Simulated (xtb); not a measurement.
Here is a job for xtb.
```
$ xtb mol.xyz --gfn 0 --etemp 1000 --json

# file mol.xyz
13

C      1.83324331     0.13638099     0.35090210
C      0.42691443     0.30654220    -0.21207806
O     -0.28124422     1.34971891     0.43155499
C     -0.38814764    -0.99223231    -0.10847029
O     -1.67642873    -0.82208827    -0.63781928
H      2.36667096     1.08275455     0.30757844
H      1.78849069    -0.19345144     1.38820166
H      2.38133734    -0.60316406    -0.22521041
H      0.47213216     0.61355869    -1.26229834
H     -0.25594914     1.19385292     1.38370519
H      0.09000513    -1.79465989    -0.67338889
H     -0.44945832    -1.29548663     0.95090902
H     -1.96390590     0.07140544    -0.40150486
```

Q: What HOMO-LUMO gap does GFN0-xTB in xtb give?

A: 6.32 eV

Q: Estimate the partial charges in atom order that GFN0-xTB returns for this input.

A: C1 -0.47, C2 0.21, O3 -0.58, C4 0.04, O5 -0.54, H6 0.17, H7 0.14, H8 0.14, H9 0.09, H10 0.30, H11 0.08, H12 0.07, H13 0.34

Q: What total energy (a free energy at this electronic temperature) does GFN0-xTB give?

A: -17.3130 Eh
